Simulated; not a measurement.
Results of a calculation; reference values are marked as such.
Os III, configuration [Xe] 4f14 5d5.75 6s0.25 (fractional occupations, a model configuration). Code: a radial shooting solver on a logarithmic mesh with Libxc functionals. Model: scalar-relativistic Kohn-Sham, SOGGA, spin-polarised, spherical densities, point nucleus; open shells are filled with parallel spins first (spin-orbit coupling, left out, can overturn this in heavy ions).

Local quantities along the radius. ELF = 1/(1 + alpha^2) is the electron localisation function; alpha = (tau - tau_W)/tau_unif compares the Pauli kinetic energy density with that of the uniform gas (summed over spins); r v_xc is r times the local exchange-correlation potential of spin up (hartree bohr). tau is taken from the large components.

r (bohr),ELF,alpha,r v_xc
0.001652,0.999,0.02662,-0.1561
0.002239,0.999,0.03076,-0.1901
0.003059,0.999,0.03785,-0.2333
0.004145,0.998,0.04987,-0.2833
0.005618,0.995,0.07211,-0.3393
0.007675,0.986,0.1189,-0.3991
0.0104,0.953,0.2228,-0.4527
0.0141,0.816,0.4744,-0.4940
0.01926,0.490,1.020,-0.5222
0.0261,0.332,1.420,-0.5626
0.03566,0.508,0.9843,-0.6806
0.04833,0.726,0.6147,-0.8205
0.06549,0.669,0.7027,-0.8939
0.08948,0.371,1.302,-0.9018
0.1213,0.484,1.033,-1.041
0.1643,0.720,0.6229,-1.211
0.2245,0.447,1.113,-1.149
0.3043,0.344,1.381,-1.186
0.4124,0.702,0.6521,-1.433
0.5634,0.586,0.8407,-1.375
0.7635,0.330,1.425,-1.182
1.035,0.549,0.9062,-1.230
1.414,0.614,0.7935,-1.206
1.916,0.405,1.211,-1.042
2.597,0.201,1.991,-0.7810
3.547,0.055,4.147,-0.4920
4.808,0.005,13.93,-0.3504
6.516,0.000,99.72,-0.1240

On this mesh the ELF has minima near r = 0.026, 0.10, 0.26, 0.76 bohr, which separate the shells, and maxima near 0.056 (0.74), 0.16 (0.72), 0.41 (0.70), 1.2 (0.64).

Run time: the run behind this needed 0.33 s of wall time on one thread (processor not recorded).
